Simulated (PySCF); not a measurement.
**Finite-field polarisability of At (astatine, neutral)**

[Xe] 4f14 5d10 6s2 6p5, 2P determinant. Computed with PySCF 2.14 in aug-cc-pVQZ-PP with ECP60MDF (7s7p5d3f2g, 92 functions), with scalar relativity through the core potential. Frozen: 5s2 5p6 5d10. Energy changes in a uniform field (μhartree):

```json
{"axis": "x", "F (au)": "0.0024", "HF": "-99.818", "MP2": "-102.706", "CCSD": "-102.347", "CCSD(T)": "-103.000"}
{"axis": "x", "F (au)": "0.0048", "HF": "-399.406", "MP2": "-410.978", "CCSD": "-409.544", "CCSD(T)": "-412.159"}
{"axis": "y", "F (au)": "0.0022", "HF": "-97.233", "MP2": "-99.938", "CCSD": "-99.287", "CCSD(T)": "-100.035"}
{"axis": "y", "F (au)": "0.0044", "HF": "-389.141", "MP2": "-399.981", "CCSD": "-397.372", "CCSD(T)": "-400.372"}
```

By symmetry the remaining axis equals y.

Problem. Derive α along x at CCSD(T) from the two fields.

Solution. With ΔE = −αF²/2 − γF⁴/24, α = −(16 ΔE(F) − ΔE(2F))/(6F²) = 35.76 bohr³.

Problem. And the mean polarisability at each level?

Solution. The components xx, yy, zz at CCSD(T) are 35.76, 41.33, 41.33, the third axis being equal by symmetry to one of the two computed. Means: HF 38.33, MP2 39.41, CCSD 39.19, CCSD(T) 39.47 bohr³. Reference: 42 ± 4 bohr³ (recommended; Schwerdtfeger and Nagle, table of static dipole polarizabilities (2023 update)).

Spin-orbit coupling, absent here, splits the open shell strongly.
